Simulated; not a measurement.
Polarisabilities and homonuclear dispersion coefficients (atomic units). Calculated with a radial shooting solver on a logarithmic mesh with Libxc functionals: scalar-relativistic Kohn-Sham, exchange-only LDA, spin-polarised, spherical densities, finite nucleus; open shells are filled with parallel spins first (spin-orbit coupling, left out, can overturn this in heavy ions); Fermi nuclear charge, rms radius of each element as measured or else 0.836 A^(1/3) + 0.57 fm. Response by self-consistent Sternheimer equations with the Hartree and adiabatic exchange-only LDA kernel, the relativistic mass of each level held fixed and spin-orbit coupling left out. For heavy and open-shell atoms this level of theory can miss by tens of per cent. "Uncoupled" leaves out the induced potential. Quadrupole and octupole values are given only where no p, d or f shell is open.

[
 {"species": "Nb3+", "configuration": "[Kr] 4d2", "alpha1 (bohr^3)": "6.390", "alpha1, uncoupled": "8.996", "C6": "27.78", "recommended alpha1": "-"},
 {"species": "Ru+", "configuration": "[Kr] 4d7", "alpha1 (bohr^3)": "17.98", "alpha1, uncoupled": "28.20", "C6": "115.8", "recommended alpha1": "-"},
 {"species": "Bk+", "configuration": "[Rn] 5f9 7s1", "alpha1 (bohr^3)": "55.50", "alpha1, uncoupled": "99.82", "C6": "512.1", "recommended alpha1": "-"},
 {"species": "Rf+", "configuration": "[Rn] 5f14 6d1 7s2", "alpha1 (bohr^3)": "46.49", "alpha1, uncoupled": "86.09", "C6": "489.0", "recommended alpha1": "-"},
 {"species": "U", "configuration": "[Rn] 5f3 6d1 7s2", "alpha1 (bohr^3)": "164.3", "alpha1, uncoupled": "349.4", "C6": "-", "recommended alpha1": "129 +/- 17"}
]

Recommended values: Schwerdtfeger and Nagle, table of static dipole polarisabilities (2023 update), measured or computed.

Cost: 5 timed runs behind this needed 1.8 to 4.6 s of wall time each (median 4.3 s), on one thread (processor not recorded).
